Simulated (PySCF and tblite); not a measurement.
The numbers below are computed, except where a source is named.
C₅H₄BrF₃, numbered as in [F:1][C:2]([F:3])([F:4])/[CH:5]=[CH:6]/[CH:7]=[CH:8]\[Br:9].

Conformers came from 60 starts (ETKDG and KDG, MMFF94s, GFN2-xTB); geometries are GFN2-xTB. Free energies are PBE0-D3(BJ)/pcSseg-1 single points with GFN2-xTB rigid-rotor and vibrational terms (modes under about 100 cm⁻¹ blended into free rotors). Symmetry numbers and mirror images are counted. Conformers within 2.5 kcal/mol (GFN2-xTB free energy) were kept, 2 at most. Run with PySCF (density fitting) and tblite.

Rotational constants are equilibrium values for the commonest isotopes; dipoles come from the energy level named.

Torsions listed: C5–C6–C7–C8. Of a mirror pair one member is shown.

| conformer | shape | symmetry | weight % |
| --- | --- | --- | --- |
| 1 | 180° | Cs | 99.6 |
| 2 | 31° | C1 (pair) | 0.4 |

Sets of constants, in random order:

```csv
set,A (MHz),B (MHz),C (MHz),abs μa (D),abs μb (D),abs μc (D)
P,2914,361,340,1.94,2.44,0.00
Q,2237,477,423,2.31,2.21,0.24
```

(1) Match each set to its conformer.

Answers

(1) P is conformer 1, Q is conformer 2.


Conformer gaps in pcSseg-1 on xTB geometries can be 2 kcal/mol off for S=O, P=O and other polar bonds.

The run behind this (13 atoms in its input) took 2.9 min of wall time on one thread of AMD EPYC 7B13. The host was shared with other jobs.
